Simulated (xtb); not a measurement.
The aim was a calculation of Cl4Zr, charge +1, doublet, at a GFN2-xTB geometry (such geometries of metal compounds can be far from the true shape) (the multiplicity is a formal guess), atoms displaced at random by about 0.06 Å a coordinate with GFN2-xTB run with xtb 6.7.1.

xtb was given this input:
```
$ xtb mol.xyz --gfn 2 --chrg 1 --uhf 1 --opt --iterations 3 --json

# file mol.xyz
5

Zr    -0.02928374     0.01652453    -0.04563904
Cl     1.86036706    -0.63373638    -1.37213813
Cl     0.58062268     0.49282923     2.16110904
Cl    -0.97713267     1.90683642    -0.93319149
Cl    -1.57136386    -1.79580203     0.04283947
```

It wrote (shortened):

```
          :  Broyden damping             0.4000000          :
          :  net charge                          1          :
          :  unpaired electrons                  1          :
          ...................................................

 iter      E             dE          RMSdq      gap      omega  full diag
   1    -19.3953869 -0.193954E+02  0.566E+00    1.60       0.0  T
   2    -19.4970999 -0.101713E+00  0.668E+00    3.63       1.0  T
   3    -19.5265401 -0.294403E-01  0.505E+00    3.10       1.0  T

   *** convergence criteria cannot be satisfied within 3 iterations ***

         #    Occupation            Energy/Eh            Energy/eV
      -------------------------------------------------------------
         1        2.0000           -1.3100978             -35.6496
       ...           ...                  ...                  ...
        10        2.0000           -0.6480491             -17.6343
        11        2.0000           -0.6474754             -17.6187
        12        1.9994           -0.6426158             -17.4865
        13        1.9989           -0.6419982             -17.4697
        14        1.9864           -0.6396342             -17.4053
        15        1.5758           -0.6358530             -17.3024
ERROR STOP

Error termination. Backtrace:
        16        1.4395           -0.6353316             -17.2883 (HOMO)
        17                         -0.5213332             -14.1862 (LUMO)
        18                         -0.5209846             -14.1767
        19                         -0.5026360             -13.6774
        20                         -0.5007876             -13.6271
        21                         -0.4969280             -13.5221
       ...                                ...                  ...
        45                          0.5169558              14.0671
      -------------------------------------------------------------
                  HL-Gap            0.1139984 Eh            3.1021 eV
             Fermi-level           -0.6069475 Eh          -16.5159 eV

########################################################################
[ERROR] Program stopped due to fatal error
-3- Single point calculation terminated
-2- xtb_calculator_singlepoint: Electronic structure method terminated
-1- scf: Self consistent charge iterator did not converge
########################################################################

abnormal termination of xtb
```

Why isn't this the intended calculation, and what should change?

--iterations 3 is too few SCF cycles. The run doesn't converge: `-1- scf: Self consistent charge iterator did not converge`. Mend: leave the default.
```diff
-$ xtb mol.xyz --gfn 2 --chrg 1 --uhf 1 --opt --iterations 3 --json
+$ xtb mol.xyz --gfn 2 --chrg 1 --uhf 1 --opt --json
```
The mended run converges to -19.53631 Eh.
